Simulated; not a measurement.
Results of a calculation; reference values are marked as such.
The iron ion Fe+, configuration [Ne] 3s2 3p5.5 3d6.5 4s1 (fractional occupations, a model configuration).

Level of theory: scalar-relativistic Kohn-Sham, LDA (Slater exchange, Perdew-Zunger correlation), spin-unpolarised, spherical densities, point nucleus (a radial shooting solver on a logarithmic mesh with Libxc functionals).

Energy parts (eV):
| part | energy |
|---|---|
| total | -34528.363 |
| kinetic | 34925.610 |
| electron-nucleus | -82410.996 |
| Hartree | 14398.127 |
| exchange-correlation | -1441.104 |

Orbitals (lengths in bohr, moments of r in powers of bohr; r(90%) holds 90 % of the orbital's charge):
orbital  occ.  eigenvalue (eV)       <r^4>   <1/r>  r(90%)
1s          2        -6994.549  0.00005463   25.93   0.105
2s          2        -827.3993     0.01246   5.548   0.415
2p          6        -707.6973    0.009488   5.451   0.386
3s          2        -102.7124      0.9446   1.748    1.22
3p        5.5         -69.1202       1.333   1.609    1.32
3d        6.5         -16.7049       6.911   1.228    1.92
4s          1         -12.6979       107.3  0.4866    3.99

The highest occupied level is 4s at -12.698 eV. Summed over all electrons, <r^2> = 25.49 bohr^2, which gives a Langevin (diamagnetic) susceptibility term of -20.2 x 10^-6 cm^3/mol.

Timing: the run behind this took 0.11 s of wall time on one thread (processor not recorded).
